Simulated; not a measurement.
Spin states of GeH4, started from a rough parent molecule geometry. Each multiplicity (1, 3) was relaxed separately, from its own r2SCANh/def2-TZVP geometry; that of the singlet:

```xyz
5

Ge     0.0000     0.0000     0.0000
H     -0.6217    -0.8625    -1.0979
H      0.5651    -0.9015     1.0973
H     -1.0687     0.9170     0.5940
H      1.1253     0.8470    -0.5934
```

Charge 0. Energies are electronic, without zero-point terms. Runs at multiplicity 5 are not shown (unconverged, doubtful or too high), so this orders the listed states alone. The multiplicity alone is fixed; the spatial state is the one that the search reached.

Results with frozen-core CCSD(T)/def2-TZVP (restricted for the singlet, unrestricted otherwise):

| state | ΔE (kcal/mol) | <S²> of the reference | point group | bonding | Hessian |
|---|---|---|---|---|---|
| singlet | 0.0 | 0.00 | Td | same bonds, tetrahedral | minimum |
| triplet | 87.6 | 2.00 | C1 | separated GeH3 + H (closest contact H···H 4.9 Å), [GeH3].[H] | no bound minimum reached, the pieces drift apart (one soft imaginary mode left, 18i cm⁻¹, too small to mark a saddle point) |

- singlet: distances Ge1–H2 1.533 Å, Ge1–H3 1.533 Å, Ge1–H4 1.533 Å, Ge1–H5 1.533 Å; angles at Ge1 109, 109, 109, 109, 109, 109°.
- triplet: distances Ge1–H2 1.536 Å, Ge1–H4 1.535 Å, Ge1–H5 1.535 Å; angles at Ge1 111, 111, 111°.

triplet: Which piece holds the spin is not read from the run.
triplet: Distances between the pieces and their soft modes are only loosely converged.
